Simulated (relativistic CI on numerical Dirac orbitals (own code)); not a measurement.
# Line list: Electric-dipole lines, Rn51+

Computed by Dirac-Coulomb-Breit CI, separate exchange-only KLI orbitals for each configuration, a model potential for QED, unscaled Slater integrals (own radial code, finite nucleus).

Configuration list (outside the closed core [Ar] 3d10): 4s²4p⁵, 4s4p⁶, 4s²4p⁴4d, 4s²4p⁴4f, 4s4p⁵4d, 4s4p⁵4f, 4p⁶4d, 4s²4p³4d4f, 4s4p⁴4d², 4p⁶4f, 4s4p⁴4f², 4p⁵4d², 4p⁴4d³, 4p⁴4d²4f. Double excitations out of closed p, d and f shells are left out; levels of such configurations are missing from the list, as are those of other unlisted configurations, and high levels can miss mixing partners.

| λ vac (nm) | Lower | Upper | A (s⁻¹) | gf | Branching (%) |
| --- | --- | --- | --- | --- | --- |
| 2.8866 | 4s²4p⁵ ²P°3/2 [1] | 4s²4p⁴4d ²S1/2 [21] | 7.13e+12 | 1.78e+00 | 100.0 |
| 2.8925 | 4s²4p⁵ ²P°3/2 [1] | 4s²4p⁴4d ²P3/2 [20] | 4.87e+12 | 2.44e+00 | 100.0 |
| 2.8975 | 4s²4p⁵ ²P°3/2 [1] | 4s²4p⁴4d ²D5/2 [19] | 4.98e+12 | 3.76e+00 | 100.0 |
| 2.9224 | 4s²4p⁵ ²P°1/2 [7] | 4s²4p⁴4d ²D3/2 [57] | 3.85e+12 | 1.97e+00 | 100.0 |
| 3.2982 | 4s²4p⁴4d ⁴D5/2 [3] | 4s4p⁵4d ²D°3/2 [48] | 1.61e+12 | 1.05e+00 | 37.3 |
| 3.3071 | 4s²4p⁴4d ⁴F9/2 [9] | 4s4p⁵4d ²F°7/2 [53] | 1.88e+12 | 2.47e+00 | 47.1 |
| 3.3231 | 4s²4p⁴4d ²F7/2 [5] | 4s4p⁵4d ²F°5/2 [47] | 2.33e+12 | 2.31e+00 | 53.8 |
| 3.3995 | 4s²4p⁴4d ²G7/2 [18] | 4s4p⁵4d ²F°5/2 [163] | 2.31e+12 | 2.40e+00 | 61.2 |
| 3.4069 | 4s²4p⁴4d ²D5/2 [11] | 4s4p⁵4d ²D°5/2 [54] | 2.02e+12 | 2.11e+00 | 54.8 |
| 3.4664 | 4s²4p⁴4d ²F7/2 [8] | 4s4p⁵4d ²D°5/2 [50] | 1.42e+12 | 1.53e+00 | 75.8 |
| 3.4724 | 4s²4p⁴4d ⁴D5/2 [3] | 4s4p⁵4d ⁴D°5/2 [44] | 1.23e+12 | 1.33e+00 | 60.3 |
| 3.4891 | 4s²4p⁴4d ²F7/2 [5] | 4s4p⁵4d ⁴F°7/2 [45] | 1.40e+12 | 2.05e+00 | 73.7 |
| 3.5647 | 4s²4p⁴4d ⁴F9/2 [9] | 4s4p⁵4d ⁴F°9/2 [49] | 1.27e+12 | 2.41e+00 | 71.8 |
| 4.3624 | 4s²4p⁴4d ²F7/2 [5] | 4s²4p⁴4f ²G°9/2 [33] | 6.58e+11 | 1.88e+00 | 95.6 |
| 4.5253 | 4s²4p⁵ ²P°1/2 [7] | 4s²4p⁴4d ²P1/2 [34] | 2.41e+12 | 1.48e+00 | 99.8 |
| 4.6324 | 4s²4p⁵ ²P°1/2 [7] | 4s²4p⁴4d ²D3/2 [31] | 1.56e+12 | 2.01e+00 | 95.4 |
| 4.6781 | 4s²4p⁵ ²P°3/2 [1] | 4s²4p⁴4d ²D5/2 [13] | 1.32e+12 | 2.60e+00 | 100.0 |
| 4.7600 | 4s²4p⁵ ²P°3/2 [1] | 4s²4p⁴4d ²P3/2 [12] | 9.74e+11 | 1.32e+00 | 100.0 |
| 4.8751 | 4s²4p⁴4d ⁴F9/2 [9] | 4s²4p⁴4f ⁴G°11/2 [37] | 5.26e+11 | 2.25e+00 | 100.0 |
| 4.8872 | 4s²4p⁴4d ²F7/2 [8] | 4s²4p⁴4f ²G°9/2 [35] | 4.08e+11 | 1.46e+00 | 93.2 |

Terms are leading LS components. Brackets give the number of a level in order of energy, since labels repeat. The list gives strong lines, with weight on those to low levels, without lines whose two gauges differ by over a factor of 2.5, among the lowest 200 of 2463 levels, so that lines to higher ones, which can be the strongest, are missing. Levels whose partners in the same complex of configurations lie outside the list can be far off, and so can their lines. Rates are taken at the computed energies, electric ones in the length gauge.

At this charge energies of transitions that change n are usually good to better than 1 %, and those within a shell (Δn = 0) to a few per cent.

Question: From the table, what is the radiative lifetime of 4s²4p⁴4d ²S1/2?

Answer: The listed rates from this level add up to about 7.13e+12 s⁻¹, 100 % of its decay; with all channels τ = 1.40e-13 s.

LS names give the leading component of a level, which can be under half, so a name can repeat, a term be missing and a line seem to break the LS rules.

The calculation behind this took 1.4 s on one thread of Arm Neoverse V2. The host was shared with other jobs, which can slow a run.
